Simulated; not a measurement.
A set of 12 reactions (silylene extrusion), with CCSD(T)/CBS values in kJ/mol:

```tsv
reaction	ΔE
`C[SiH](O)[SnH3]` → `[OH][SnH3]` + `C[SiH]`	330.3
`O[SiH2]C#C[SiH3]` → `C#C[SiH3]` + `O[SiH]`	226.2
`B[SiH2]OC[SiH3]` → `B[SiH2]OC` + `[SiH2]`	216.6
`O[SiH2][SiH2]Br` → `O[SiH3]` + `[SiH]Br`	189.7
`C[SiH](N)Br` → `C[Si]Br` + NH₃	251.7
`FC(F)(F)[SiH3]` → `FC(F)F` + `[SiH2]`	202.2
`C[SiH](S)N[SiH3]` → `N[SiH3]` + `C[Si]S`	240.6
`C[Si](C)(F)I` → `FI` + `C[Si]C`	636.6
`[SiH3][CH2][AlH][SiH2]Cl` → `[AlH2][CH2][SiH3]` + `[SiH]Cl`	198.0
`[SiH3]O[SiH2]O[SiH3]` → H₂ + `[SiH3]O[Si]O[SiH3]`	165.1
`BC[SiH2]O` → `BC` + `O[SiH]`	202.1
`O=C[SiH2]F` → `C=O` + `F[SiH]`	182.5
```

Gas-phase electronic energies from the program, PBE0-D4/def2-TZVP geometries. CCSD(T)/CBS adds triple-zeta CCSD(T) − MP2 to the extrapolated MP2 energy (def2 sets, frozen cores). This one scheme is used for every species. Functionals use def2-TZVPP. B3LYP here is the variant with VWN-RPA as its local correlation; programs differ in this. Elements past krypton have def2 core potentials. For Br, I, Sn outer-core shells are correlated without core-valence functions, which leaves a few kJ/mol of doubt a bond. Scalar relativity is left out up to krypton. One conformer a species, not always the lowest. Close contacts that the SMILES don't draw, and that count in the energies: Cl···Al 2.50 Å in `[SiH3][CH2][AlH][SiH2]Cl`.

(1) Give the mean, mean absolute and largest difference (level minus CCSD(T)/CBS, kJ/mol) for: PBE-D4, r2SCAN-D4, PBE0-D4, B3LYP-D4, ωB97X-V, ωB97M-V, B2PLYP, PBE, PBE0, B3LYP, CCSD/def2-TZVPP, HF/def2-QZVPP, MP2/def2-QZVPP, CCSD/CBS(def2). (Best estimate.)

The largest T1 diagnostic in the set is 0.016, for `O[SiH]` (customary mark 0.02).

CCSD(T)/CBS is a level of theory with its own doubt, and the functionals carry their triple-zeta basis error, so these figures describe this set and don't rank the functionals.

Results:

(1) The calculation gave: 
| level | mean | mean absolute | largest |
| --- | --- | --- | --- |
| PBE-D4 | -4.2 | 10.2 | -28.0 |
| r2SCAN-D4 | 16.1 | 16.1 | 23.0 |
| PBE0-D4 | 9.3 | 9.3 | 19.5 |
| B3LYP-D4 | -8.0 | 8.0 | -21.7 |
| ωB97X-V | 8.5 | 8.6 | 13.6 |
| ωB97M-V | -6.6 | 6.6 | -10.4 |
| B2PLYP | -8.8 | 8.8 | -16.1 |
| PBE | -13.1 | 13.5 | -38.6 |
| PBE0 | 1.4 | 4.7 | -11.4 |
| B3LYP | -22.1 | 22.1 | -38.8 |
| CCSD/def2-TZVPP | -7.7 | 8.0 | -15.4 |
| HF/def2-QZVPP | -12.5 | 16.2 | -44.5 |
| MP2/def2-QZVPP | 15.4 | 15.4 | 37.3 |
| CCSD/CBS(def2) | -2.0 | 3.1 | -7.2 |

Wall times of runs on species here (2 to 14 atoms): PBE-D4/def2-TZVPP single point (34 runs), 0.1 to 4.6 s each on 2 to 4 threads, plus one NVIDIA H100 GPU for one of the runs; B97M-V/def2-TZVPP single point (29 runs), 0.15 to 15 s each on 2 to 4 threads; CCSD(T)/def2-QZVPP single point (14 runs), 0.15 s to 3.9 min each on 2 to 4 threads, plus one NVIDIA H100 GPU for one of the runs; PBE0-D4/def2-TZVP vibrational analysis (29 runs), 0.15 s to 4.2 min each on 2 to 4 threads. They ran on various AMD EPYC, Arm Neoverse and Intel Xeon processors (where recorded). Some hosts and some GPUs were shared, so the times are rough. The program was a development build.
